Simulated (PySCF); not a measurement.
States of one metal complex from SC-NEVPT2 in the d shell, PySCF, above the ground state:

```
2S+1  degeneracy  energy / cm⁻¹  f (electric dipole)
   2           1              0                    –
   2           2           5879                    0
   2           2           8275                    0
```

Which of these complexes, all computed at model or optimised geometries, gave the data?
A. [Cu(NCH)2]2+ (d9, linear)
B. Nb(CH3)4 (d1, tetrahedral)
C. [Cu(NCH)5]2+ (d9, square pyramidal)
D. [Ti(CN)6]3- (d1, octahedral)

A. [Cu(NCH)2]2+ (d9, linear) has 2Σg+, then 2Πg at 5879, 2Δg at 8275 cm⁻¹ (NEVPT2). The others: [Ti(CN)6]3- (d1, octahedral) has 2T2g, then 2Eg at 35329 cm⁻¹ (NEVPT2); Nb(CH3)4 (d1, tetrahedral) has 2B1 (from 2E), then 2A1 (from 2E) at 753, 2B2 (from 2T2) at 14144 cm⁻¹ (NEVPT2); [Cu(NCH)5]2+ (d9, square pyramidal) has 2B1, then 2A1 at 6084, 2B2 at 9440 cm⁻¹ (NEVPT2).

The d shell alone is too small an active space for [Ti(CN)6]3- (an active orbital has only 0.69 squared overlap with the free ion's shell): its levels, fitted parameters, g values and moments show what this model gives and aren't sound predictions.

The d shell alone is too small an active space for Nb(CH3)4 (an active orbital has only 0.50 squared overlap with the free ion's shell): its levels, fitted parameters, g values and moments show what this model gives and aren't sound predictions.

On [Cu(NCH)2]2+: The geometry is a model, and the complex may not exist in this form. NEVPT2 lifts 2Πg from 4574 to 5879 cm⁻¹; on the d shell alone such lifts tend to overshoot.

Cost: 4 timed runs behind this (inputs of 7 to 17 atoms) needed 4.4 to 44 s of wall time each, on one thread of various AMD EPYC and Arm Neoverse processors. The hosts were shared with other jobs, which can slow a run.
